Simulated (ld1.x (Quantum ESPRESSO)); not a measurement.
Building the ultrasoft potential for phosphorus (BP86, scalar-relativistic).

phosphorus, ultrasoft, made with ld1.x (Quantum ESPRESSO) 7.5 (BP86, scalar-relativistic). Core [Ne], reference 3s2 3p2.5 (charge +0.5). Waves: 3s (bound): rcut 0.85, rcutus 1.15 bohr; 3s channel at 0.35 Ry: rcut 0.85, rcutus 1.15 bohr; 3p (bound): rcut 1.50, rcutus 2.00 bohr; 3p channel at 0.1 Ry: rcut 1.50, rcutus 2.00 bohr. Local part: all-electron potential smoothed inside 1.30 bohr (lloc = -1). Core correction: none. Augmentation charge: PSQ, inside the norm-conserving radii.

All-electron outer shells of the reference configuration (BP86, scalar-relativistic, ld1.x):

```json
{"shell": "3s", "level (eV)": "-18.53", "outermost node (bohr)": "0.65", "outermost maximum (bohr)": "1.56"}
{"shell": "3p", "level (eV)": "-9.76", "outermost node (bohr)": "0.64", "outermost maximum (bohr)": "1.79"}
```

**Question.** Does the generator finish with these settings?

**Answer.** No. ld1.x (Quantum ESPRESSO) 7.5 stopped with "run_pseudo: Errors in PS-KS equation": the pseudo-atom solver did not find the valence states with the expected number of nodes, which is the usual sign of a ghost state. Before that it printed "Warning: n=1, l=0 expected 0 nodes, found 1".

The calculation behind this lasted 1.1 s of wall time on one thread (processor not recorded).
